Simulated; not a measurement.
H6OSi3, SMILES `[SiH3][SiH]1O[SiH2]1`. The species carries charge 0 and has multiplicity 1.

| atom | x (Å) | y (Å) | z (Å) |
| --- | --- | --- | --- |
| Si1 | 0.178 | 1.211 | 1.524 |
| Si2 | 0.056 | 0.435 | -0.674 |
| O3 | 1.038 | -0.921 | -1.006 |
| Si4 | -0.485 | -1.617 | -1.240 |
| H5 | 1.492 | 1.854 | 1.800 |
| H6 | -0.901 | 2.213 | 1.734 |
| H7 | -0.017 | 0.071 | 2.458 |
| H8 | 0.194 | 1.514 | -1.691 |
| H9 | -0.738 | -2.065 | -2.631 |
| H10 | -0.816 | -2.694 | -0.274 |

(1) What are the harmonic wavenumbers in cm⁻¹ at PBE0-D4/def2-TZVP (finite differences of forces, unscaled)? (Best estimate.)

(2) Is this a minimum?

(3) Give the ideal-gas thermochemistry at 298.15 K and 1 bar (rigid rotor, harmonic oscillator; point group C1, symmetry number 1).

(4) And at 400, 500, 600, 800 and 1000 K?

Answers

(1) The calculation gave: 91, 107, 150, 374, 433, 490, 517, 528, 545, 650, 698, 754, 798, 859, 893, 930, 938, 967, 2199, 2215, 2225, 2225, 2235, 2241.

(2) Yes, all 24 modes are real.

(3) Zero-point energy 143.9 kJ/mol; H(298) − E = 165.0 kJ/mol; entropy 346.1 J/(mol·K), of which translation 167.1, rotation 113.0, vibration 66.0; G(298) − E = 61.8 kJ/mol. Modes under 100 cm⁻¹ are hindered rotations or soft bends, so the harmonic entropy is rough.

(4) 
| T (K) | H − E (kJ/mol) | S (J/mol/K) | G − E (kJ/mol) |
| --- | --- | --- | --- |
| 400 | 177.7 | 382.6 | 24.7 |
| 500 | 192.1 | 414.7 | -15.2 |
| 600 | 207.9 | 443.4 | -58.2 |
| 800 | 242.6 | 493.2 | -152.0 |
| 1000 | 280.4 | 535.4 | -254.9 |

Wall times of runs on this molecule (10 atoms): PBE0-D4/def2-TZVP relaxation, 36 s; PBE0-D4/def2-TZVP vibrational analysis, 2.6 min. They ran on 2 threads of Arm Neoverse V2. The hosts were shared with other jobs. The program was a development build.
